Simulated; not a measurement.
Geometry optimisation, RKS B3LYP-D4/def2-SVP.

input.yaml

```yaml
crystal:
  periodic: [false, false, false]
  atoms:
    - { symbol: C, position_ang: [-1.2104, -0.1281, 1.4204] }
    - { symbol: In, position_ang: [0.7586, 0.496, 0.8837] }
    - { symbol: Si, position_ang: [1.1884, -1.4858, -0.3129] }
    - { symbol: Al, position_ang: [0.9441, 1.2951, -0.5104] }
    - { symbol: "N", position_ang: [-0.655, 1.5779, -1.6334] }
    - { symbol: H, position_ang: [-1.7218, 0.8469, 1.832] }
    - { symbol: H, position_ang: [-1.0077, -0.7968, 2.2296] }
    - { symbol: H, position_ang: [-1.9212, -0.5344, 0.6808] }
    - { symbol: H, position_ang: [1.4272, -1.8924, 1.1371] }
    - { symbol: H, position_ang: [2.373, -1.9088, -1.0891] }
    - { symbol: H, position_ang: [-0.0164, -2.1025, -0.8044] }
    - { symbol: H, position_ang: [2.3245, 1.8228, -0.9464] }
    - { symbol: H, position_ang: [-1.1137, 0.6738, -1.8434] }
    - { symbol: H, position_ang: [-1.3825, 2.1072, -1.0148] }
basis:
  gaussian: { orbitals: def2-SVP }
hamiltonian:
  xc: b3lyp
  dispersion: d4
relax:
  f_tol: 0.015
  max_steps: 40
```

Run as:

```bash
$ dft run input.yaml --threads 2 --pin off --max-ram 3072MiB --backend cpu --events-out ev --progress --plain --runs-dir out
```

Q: Where does it end, and by what steps?

A: The run ended unconverged. After 39 steps the energy has fallen by 14.179 eV; H9 moved furthest, 2.39 Å. The start is strongly strained (largest force component 36 eV/Å), so its close contacts needn't be bonds. Parted: In2–Si3 (2.35 → 4.22 Å).

```csv
step,energy less start (eV),largest force component (eV/Å),accepted
0,0.0000,35.966,yes
2,-11.5758,3.047,yes
4,-13.2618,0.616,yes
6,-13.7603,0.900,yes
8,-13.9774,0.872,yes
10,-14.0272,0.112,yes
12,-14.0576,0.314,yes
14,-14.0870,0.260,yes
16,-14.1209,0.230,yes
18,-14.1340,0.297,yes
20,-14.1435,0.154,yes
22,-14.1478,0.032,yes
24,-14.1493,0.031,yes
26,-14.1504,0.049,yes
28,-14.1510,0.126,no
30,-14.1557,0.047,yes
32,-14.1608,0.138,yes
34,-14.1680,0.256,yes
36,-14.1743,0.059,yes
38,-14.1778,0.044,yes
39,-14.1786,0.090,yes
```

```xyz
14
Properties=species:S:1:pos:R:3
C -2.274 0.503 2.244
In -0.149 0.279 1.606
Si 2.091 -1.651 -1.399
Al 1.401 0.601 -0.724
N -0.402 0.991 -0.980
H -2.609 1.540 2.074
H -2.394 0.263 3.313
H -2.917 -0.171 1.654
H 3.146 -2.213 -0.488
H 2.631 -1.735 -2.801
H 0.920 -2.597 -1.340
H 2.336 1.875 -0.579
H -1.040 0.347 -1.446
H -0.753 1.939 -1.105
```

The run took 2.7 min on 2 threads of Intel(R) Xeon(R) Platinum 8488C (Sapphire Rapids) (shared host), peak memory 0.43 GiB.
